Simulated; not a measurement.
Dispersion coefficients C6 (hartree bohr^6) between ground-configuration atoms and ions, from the Casimir-Polder integral (3/pi) of alpha_A(iw) alpha_B(iw). All-electron calculation, non-relativistic Kohn-Sham, exchange-only LDA, spin-polarised, spherical densities, point nucleus; open shells are filled with parallel spins first. Program: a radial shooting solver on a logarithmic mesh with Libxc functionals. Response by self-consistent Sternheimer equations with the Hartree and adiabatic exchange-only LDA kernel. For heavy and open-shell atoms this level of theory can miss by tens of per cent.

| C6 | Fe | Kr+ | Ne | S3+ | Mn | Si | F+ | Ca |
|---|---|---|---|---|---|---|---|---|
| Fe | 601.8 |  |  |  |  |  |  |  |
| Kr+ | 174.7 | 71.41 |  |  |  |  |  |  |
| Ne | 53.47 | 23.48 | 7.991 |  |  |  |  |  |
| S3+ | 79.69 | 31.75 | 10.34 | 14.16 |  |  |  |  |
| Mn | 689.5 | 193.7 | 58.96 | 88.50 | 793.2 |  |  |  |
| Si | 486.4 | 149.0 | 45.61 | 67.88 | 553.3 | 399.1 |  |  |
| F+ | 34.02 | 15.66 | 5.419 | 6.863 | 37.37 | 29.07 | 3.706 |  |
| Ca | 1134 | 287.4 | 85.93 | 132.2 | 1319 | 891.5 | 53.72 | 2262 |

Static polarisabilities (bohr^3): Fe ([Ar] 3d6 4s2) 66.69, Kr+ ([Ar] 3d10 4s2 4p5) 11.41, Ne ([Ne]) 3.260, S3+ ([Ne] 3s2 3p1) 5.341, Mn ([Ar] 3d5 4s2) 83.32, Si ([Ne] 3s2 3p2) 47.29, F+ ([He] 2s2 2p4) 1.959, Ca ([Ar] 4s2) 162.9. The combination rule 2 Ca Cb / ((alpha_b/alpha_a) Ca + (alpha_a/alpha_b) Cb) gives 126.6 for Ca-S3+, against 132.2 from the integral.

Run times: 8 timed runs behind this needed 0.21 to 0.68 s of wall time each (median 0.41 s), on one thread (processor not recorded).
